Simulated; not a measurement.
All-electron atom: Pa LXXV in [Ne] 3s2 3p5 (the NIST ground configuration). All-electron calculation, Dirac Kohn-Sham, LB94 model potential, spin-unpolarised, spherical densities, finite nucleus; open shells fill j = l - 1/2 first; Fermi nuclear charge, rms radius 5.6995 fm. Program: a radial shooting solver on a logarithmic mesh with Libxc functionals. Some entries of the table are withheld. Estimate them.

| orbital | occ. | eigenvalue (Ry) | <1/r> (bohr^-1) |
|---|---|---|---|
| 1s1/2 | 2 | -8786.600 | 120.2 |
| 2s1/2 | 2 | -2015.742 | 30.61 |
| 2p1/2 | 2 | -1967.141 | 30.56 |
| 2p3/2 | 4 | -1694.478 | 22.74 |
| 3s1/2 | 2 | -798.5976 | (1) |
| 3p1/2 | 2 | (2) | 11.87 |
| 3p3/2 | 3 | (3) | 9.711 |

Answer. 
(1) 3s1/2 <1/r> (bohr^-1): 11.92
(2) 3p1/2 eigenvalue (Ry): -780.2771
(3) 3p3/2 eigenvalue (Ry): -707.6285

Timing: the run behind this took 0.05 s on one thread (processor not recorded).
